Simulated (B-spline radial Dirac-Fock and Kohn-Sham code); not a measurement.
## Elastic scattering of 63.3 keV electrons by the Hs atom

Model: relativistic (Dirac) partial waves in the static field of the Dirac-Fock atom with Furness-McCarthy exchange, without polarisation or absorption potentials. Program: an atomic code on a B-spline grid.

Input file task.json (cfg lists n, l and occupation; rrms is the nuclear radius in fm):

```json
{"items": [{
  "Z": 108,
  "q": 0,
  "cfg": [[1, 0, 2], [2, 0, 2], [2, 1, 6], [3, 0, 2], [3, 1, 6], [3, 2, 10], [4, 0, 2], [4, 1, 6], [4, 2, 10], [4, 3, 14], [5, 0, 2], [5, 1, 6], [5, 2, 10], [5, 3, 14], [6, 0, 2], [6, 1, 6], [6, 2, 6], [7, 0, 2]],
  "A": 269,
  "rrms": 5.9666,
  "do": "elastic",
  "energies": [[63300.0, 0]],
  "theta": [0, 0.5, 1, 2, 4, 8, 12, 16, 24, 32, 45, 60, 75, 90, 105, 120, 135, 150, 165, 180]
}]}
```

Run with: `python xray2_run.py task.json out`

```tsv
θ (°)	dσ/dΩ (a₀²/sr)	Sherman function
0	704	0.000
0.5	524	0.000
1	273	0.000
2	74.0	0.000
4	11.6	0.000
8	1.38	0.001
12	0.382	0.000
16	0.154	-0.003
24	0.0429	-0.014
32	0.0160	-0.006
45	0.00474	0.088
60	0.00179	0.221
75	0.00100	0.108
90	0.000738	-0.232
105	0.000649	-0.532
120	0.000630	-0.642
135	0.000643	-0.583
150	0.000664	-0.423
165	0.000681	-0.219
180	0.000688	0.000
```

The total elastic cross section is 1.45 a₀², the first transport cross section 0.0172 a₀² and the second, weighted with (3/2) sin²θ, 0.0327 a₀². The mean deflection is ⟨1 − cos θ⟩ = 0.0119, and 0.29 % of the collisions scatter beyond 90°.

On this grid of angles the cross section has a minimum near 120°.

Values without a named source are computed, but for edge energies of neutral atoms, which are taken from tables.
